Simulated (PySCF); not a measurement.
# Ds(72+) (darmstadtium, charge +72) across methods

[Kr] 4d2, high-spin 3F determinant. Calculation: PySCF 2.14, in an uncontracted even-tempered set (17 s from 14 bohr⁻², ratio 2.5; 11 p from 18 bohr⁻², ratio 2.5; 8 d from 18 bohr⁻², ratio 2.5; 4 f from 71 bohr⁻², ratio 2.7; 3 g from 110 bohr⁻², ratio 2.7); the non-relativistic Hamiltonian (point nucleus). The B2PLYP total includes its PT2 part (frozen core); its orbital energies are those of the SCF part.

```tsv
method	E (hartree)	mean ε 4p α (eV)	mean ε 4p β (eV)	mean ε 4d α (eV)	Σ⟨r²⟩ (bohr²)	⟨S²⟩
PBE	-34531.75	-5577.2	-5568.2	-5310.2	1.093	2.000
TPSS	-34531.83	-5578.7	-5569.0	-5310.8	1.093	2.000
B2PLYP	-34532.67	-5606.2	-5590.6	-5334.8	1.093	2.000
r2SCAN	-34532.47	-5582.4	-5571.3	-5312.1	1.094	2.000
LDA	-34518.47	-5576.2	-5567.8	-5309.1	1.093	2.000
PBE0	-34532.07	-5591.2	-5579.2	-5322.1	1.093	2.000
UHF	-34530.74205	-5631.4	-5609.8	-5355.7	1.094	2.000
```

A non-relativistic calculation at this Z misses sizeable relativistic shifts. Spin-orbit coupling is strong in this species (close to jj coupling), so the high-spin LS determinant is a model state, not a physical level.
